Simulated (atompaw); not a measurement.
**PBE PAW (atompaw) dataset for Pu, scalar-relativistic all-electron reference.**

```
Element                 : plutonium
Generator               : atompaw 4.2.0.5
Type                    : PAW
Functional              : PBE
Relativity              : scalar-relativistic
Frozen core             : [Rn]
Valence charge          : 8
Reference configuration : 5f6 6d0 7s1.5 7p0 (charge +0.5)
Partial waves           : 7s (bound): rc 3.00 bohr; 7s channel at 0.85 Ry: rc 3.00 bohr; 7p (bound, empty): rc 3.00 bohr; 7p channel at 0.45 Ry: rc 3.00 bohr; 6d (bound, empty): rc 3.00 bohr; 6d channel at 0.5 Ry: rc 3.00 bohr; 5f (bound): rc 1.75 bohr; 5f channel at 0.05 Ry: rc 1.75 bohr
Local potential         : vpsmatchnc scheme with l = 4 at 0 Ry, radius 2.40 bohr
Core correction         : smooth core density matched at 1.70 bohr
Augmentation charge     : besselshape compensation charge, radius 2.50 bohr; PAW radius 3.00 bohr; waves and projectors: modrrkj vanderbiltortho
```

All-electron outer shells of the reference configuration (PBE, scalar-relativistic, ld1.x):

```json
{"shell": "6s", "level (eV)": "-51.98", "outermost node (bohr)": "0.75", "outermost maximum (bohr)": "1.29"}
{"shell": "6p", "level (eV)": "-25.35", "outermost node (bohr)": "0.85", "outermost maximum (bohr)": "1.56"}
{"shell": "7s", "level (eV)": "-6.30", "outermost node (bohr)": "1.69", "outermost maximum (bohr)": "3.38"}
{"shell": "5f", "level (eV)": "-4.90", "outermost node (bohr)": "0.42", "outermost maximum (bohr)": "0.99"}
{"shell": "6d", "level (eV)": "-3.93", "outermost node (bohr)": "1.03", "outermost maximum (bohr)": "2.42"}
{"shell": "7p", "level (eV)": "-2.92", "outermost node (bohr)": "2.17", "outermost maximum (bohr)": "4.80"}
```

(1) Does this generation succeed?

Answers

(1) No. atompaw 4.2.0.5 stopped with "atompaw: The overlap operator has at least one negative eigenvalue!": the overlap operator built from these waves and projectors is not positive definite.

Timing: the atompaw run behind this lasted 29 s of wall time on one thread (processor not recorded).
